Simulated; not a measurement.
The numbers below are computed, except where a source is named.
The thorium ion Th2+, configuration [Rn] 5f0.5 6d1 7p0.5 (fractional occupations, a model configuration). Code: a radial shooting solver on a logarithmic mesh with Libxc functionals. Model: scalar-relativistic Kohn-Sham, BLYP, spin-polarised, spherical densities, point nucleus; open shells are filled with parallel spins first (spin-orbit coupling, left out, can overturn this in heavy ions).

Normalised radial functions P(r) = r R(r), r in bohr:

r            6p up    5f up
0.0005565   0.0008   0.0000
0.0006531   0.0010   0.0000
0.0007664   0.0013   0.0000
0.0008994   0.0016   0.0000
0.001055    0.0021   0.0000
0.001239    0.0027   0.0000
0.001465    0.0036   0.0000
0.001719    0.0046   0.0000
0.002018    0.0060   0.0000
0.002368    0.0077   0.0000
0.002779    0.0099   0.0000
0.003261    0.0127   0.0000
0.003827    0.0163   0.0000
0.004491    0.0208   0.0000
0.00527     0.0265   0.0000
0.006184    0.0335   0.0000
0.007315    0.0427   0.0000
0.008585    0.0532   0.0001
0.01007     0.0657   0.0001
0.01182     0.0801   0.0002
0.01387     0.0962   0.0003
0.01628     0.1133   0.0005
0.01911     0.1303   0.0009
0.02242     0.1453   0.0016
0.02631     0.1558   0.0028
0.03088     0.1583   0.0047
0.03623     0.1490   0.0079
0.04286     0.1223   0.0134
0.0503      0.0782   0.0218
0.05903     0.0164   0.0345
0.06927    -0.0581   0.0532
0.08129    -0.1341   0.0799
0.09539    -0.1945   0.1161
0.1119     -0.2192   0.1625
0.1314     -0.1903   0.2179
0.1542     -0.1017   0.2781
0.1809      0.0338   0.3352
0.214       0.1872   0.3790
0.2511      0.2900   0.3908
0.2947      0.3003   0.3594
0.3458      0.1944   0.2760
0.4058     -0.0075   0.1398
0.4763     -0.2413  -0.0402
0.5589     -0.4182  -0.2454
0.6559     -0.4593  -0.4507
0.7697     -0.3285  -0.6287
0.9032     -0.0520  -0.7568
1.06        0.2923  -0.8229
1.254       0.6200  -0.8258
1.471       0.8181  -0.7747
1.727       0.8690  -0.6850
2.026       0.7856  -0.5719
2.378       0.6165  -0.4507
2.791       0.4221  -0.3344
3.275       0.2512  -0.2322
3.843       0.1283  -0.1492
4.51        0.0551  -0.0872
5.292       0.0194  -0.0454
6.26        0.0050  -0.0196
7.346       0.0011  -0.0074
8.621       0.0002  -0.0023
10.12       0.0000  -0.0006
11.87       0.0000  -0.0001
13.93       0.0000  0.0000

6p up: eigenvalue -36.384 eV, 4 radial nodes at r = 0.0613, 0.174, 0.404, 0.926 bohr, <r> = 1.88 bohr, 90 % of the charge inside 2.69 bohr. 5f up: eigenvalue -16.456 eV, 1 radial node at r = 0.461 bohr, <r> = 1.59 bohr, 90 % of the charge inside 2.58 bohr.

Timing: the run behind this took 0.42 s (wall time) on one thread (processor not recorded).
